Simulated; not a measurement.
The numbers below are computed, except where a source is named.
Exchange energies: the exact (Fock) value of the Kohn-Sham orbitals and density-functional approximations, as 100 (|E| - |E exact|)/|E exact|, negative where the magnitude is too small. Species: Mo [Kr] 4d5 5s1; Dy25+ [Kr] 4d5; Fe3+ [Ar] 3d5; H 1s1; Cl2+ [Ne] 3s2 3p3. Level of theory: non-relativistic Kohn-Sham, exchange-only PBE, spin-polarised, spherical densities, point nucleus (a radial shooting solver on a logarithmic mesh with Libxc functionals). Every spin shell is full or empty, so the densities are truly spherical. Functionals are evaluated on that one density, not self-consistently.

| functional | Mo | Dy25+ | Fe3+ | H | Cl2+ |
|---|---|---|---|---|---|
| exact (hartree) | -119.742 | -220.229 | -53.6085 | -0.305509 | -26.8791 |
| LDA | -5.17 | -4.74 | -6.52 | -13.98 | -7.87 |
| B88 | +0.08 | +0.01 | +0.07 | -0.37 | -0.02 |
| WC | -0.88 | -0.87 | -1.19 | -3.57 | -1.58 |
| AM05 | -4.78 | -4.38 | -5.84 | -10.75 | -6.89 |
| EV93 | -0.14 | -0.30 | +0.50 | +4.45 | +1.17 |
| APBE | +0.40 | +0.24 | +0.52 | +0.04 | +0.57 |
| SCAN | +0.25 | +0.11 | +0.29 | +0.28 | +0.27 |
| TASK | -2.31 | -2.09 | -2.67 | +0.28 | -2.98 |

Time and hardware: 5 timed runs behind this needed 0.05 to 0.16 s of wall time each (median 0.12 s), on one thread (processor not recorded).
